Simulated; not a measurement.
# What each rung costs, and what it gives

Saddle point of CH₅F₂Si, doublet (CH₂F₂ ([F][CH2][F]) + SiH₃ → CHF₂ ([F][CH][F]) + SiH₄; bonds formed: H1–Si5; bonds broken: H1–C2), PBE0-D4/def2-TZVP structure:

| atom | x (Å) | y (Å) | z (Å) |
| --- | --- | --- | --- |
| H1 | -0.1470 | -0.0606 | 0.0341 |
| C2 | -1.1167 | -0.0297 | -1.1968 |
| F3 | -0.5055 | -0.7443 | -2.1371 |
| F4 | -1.1796 | 1.2487 | -1.5569 |
| Si5 | 1.0035 | -0.0064 | 1.1879 |
| H6 | -2.0951 | -0.4375 | -0.9324 |
| H7 | 2.1215 | 0.8519 | 0.7178 |
| H8 | 0.4208 | 0.5612 | 2.4327 |
| H9 | 1.4985 | -1.3834 | 1.4506 |

Barriers are electronic and count from the start structure reached by relaxing down the imaginary mode. Spin–orbit coupling is left out.

Program: an electronic-structure code. Basis: as named in each row. Cores are frozen in the correlated methods; orbitals are unrestricted. B3LYP uses VWN-RPA correlation. Extrapolation: Hartree–Fock as exp(−7.88 √X), correlation as X^−2.97.

Times are rough, for one single point on 8 threads of a shared host (Intel Xeon 6975P-C).

The estimate by CCSD(T) at an estimated basis limit (MP2 extrapolated from triple and quadruple zeta, plus CCSD(T) − MP2 in triple zeta) is 23.12 kcal/mol.

| method | basis | time (s) | barrier (kcal/mol) | method less estimate |
| --- | --- | --- | --- | --- |
| HF | STO-3G | under 1 | 13.06 | -10.07 |
| PBE-D4 | STO-3G | under 1 | -15.08 | -38.20 |
| SPW92 | def2-SVP | under 1 | 9.86 | -13.26 |
| B3LYP-D4 | 6-31G | under 1 | 22.30 | -0.82 |
| PBE-D4 | def2-SVP | under 1 | 14.27 | -8.86 |
| PBE0-D4 | def2-SVP | under 1 | 18.31 | -4.82 |
| SPW92 | def2-TZVPP | under 1 | 10.94 | -12.18 |
| BLYP-D4 | def2-TZVPP | under 1 | 15.72 | -7.40 |
| PBE-D4 | def2-TZVPP | under 1 | 15.25 | -7.88 |
| B3LYP-D4 | def2-TZVPP | under 1 | 18.36 | -4.77 |
| wB97M-V | def2-SVP | 1 | 20.15 | -2.98 |
| PBE0-D4 | def2-TZVPP | 1 | 18.65 | -4.47 |
| BHLYP-D4 | def2-TZVPP | 1 | 21.61 | -1.51 |
| CAM-B3LYP-D4 | def2-TZVPP | 1 | 19.73 | -3.40 |
| r2SCAN-D4 | def2-TZVPP | 1 | 17.06 | -6.07 |
| PBE-QIDH | def2-TZVPP | 1 | 22.39 | -0.74 |
| r2SCAN0-D4 | def2-TZVPP | 1 | 19.36 | -3.76 |
| B2PLYP | def2-TZVPP | 1 | 21.10 | -2.03 |
| RPA on PBE | def2-TZVPP | 1 | 24.40 | 1.28 |
| B97M-V | def2-TZVPP | 2 | 17.59 | -5.53 |
| wB97X-V | def2-TZVPP | 2 | 19.60 | -3.52 |
| CCSD(T) | def2-SVP | 2 | 25.10 | 1.97 |
| wB97M-V | def2-TZVPP | 2 | 20.76 | -2.36 |
| MP2 | def2-QZVPP | 4 | 26.00 | 2.88 |
| CCSD(T) | def2-TZVPP | 32 | 23.64 | 0.51 |

All methods are single points on the PBE0-D4 structures; a negative value means that the method puts the saddle structure below the start.

No T1 diagnostic of these runs exceeds 0.016. ⟨S²⟩ of the unrestricted Hartree–Fock references: 0.75 to 0.78 (a pure state has 0.75).

Radical steps of this kind take place in plasma deposition and etching.

Labels in which every atom is bracketed show which atoms are joined, not bond orders.
